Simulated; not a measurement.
`CC[SiH](C)F` + H₂Se → `C[SiH](F)[SeH]` + ethane at 400 K and 1 bar (ligand exchange at the Si–C bond).

Gas-phase electronic energies from the program, PBE0-D4/def2-TZVP geometries. CCSD(T)/CBS adds triple-zeta CCSD(T) − MP2 to the extrapolated MP2 energy (def2 sets, frozen cores). This one scheme is used for every species. For Se outer-core shells are correlated without core-valence functions, which leaves a few kJ/mol of doubt a bond. Scalar relativity is left out up to krypton. One conformer a species, not always the lowest.

| species | CCSD(T)/CBS energy (Eh) | H − E (kJ/mol) | S (J/(mol·K)) |
| --- | --- | --- | --- |
| `CC[SiH](C)F` | -508.54021 | 335.7 | 396.3 |
| H₂Se | -2401.89790 | 49.4 | 229.5 |
| `C[SiH](F)[SeH]` | -2830.74610 | 180.6 | 375.3 |
| `CC` | -79.71954 | 213.5 | 244.3 |

H − E and S are ideal-gas, rigid-rotor, harmonic terms from PBE0-D4/def2-TZVP, for one conformer and one mirror image of each species. 1 Eh = 2625.50 kJ/mol, R = 8.31446 J/(mol·K).

**Question.** By hand: ΔE, ΔH, ΔS and ΔG.

**Answer.** ΔE = (-2830.74610) + (-79.71954) − (-508.54021) − (-2401.89790) = -0.02753 Eh = -72.3 kJ/mol. Δ(H − E) = 180.6 + 213.5 − 335.7 − 49.4 = 9.0, so ΔH = -63.3 kJ/mol. ΔS = 375.3 + 244.3 − 396.3 − 229.5 = -6.2 J/(mol·K). ΔG = -63.3 − 400 × (-6.2)/1000 = -60.8 kJ/mol.

**Question.** By hand: the equilibrium constant, and the temperature at which ΔG would vanish if ΔH and ΔS stayed fixed.

**Answer.** log₁₀ K = −ΔG/(RT ln 10) = 7.9. ΔG = 0 at ΔH/ΔS = 10210 K, far beyond where these terms or the molecules hold.

The number of gas molecules stays the same, so ΔS is small and ΔH decides. A doubt of 5 kJ/mol in ΔE shifts log₁₀ K by 0.7 here. Other conformers and mirror images would add mixing entropy, several J/(mol·K) or more a flexible species. These are equilibria of isolated gas molecules and say nothing of rates. Largest T1 diagnostic: 0.010 (customary marks: 0.02 for closed shells, 0.045 for open ones).

Wall-clock times of runs on species here (3 to 14 atoms): PBE0-D4/def2-TZVP relaxation (4 runs), 2.7 to 21 s each; PBE0-D4/def2-TZVP vibrational analysis (4 runs), 4.5 s to 1.9 min each. They ran on 2 to 4 threads of various AMD EPYC and Arm Neoverse processors (where recorded). Some hosts were shared, and the program was a development build.
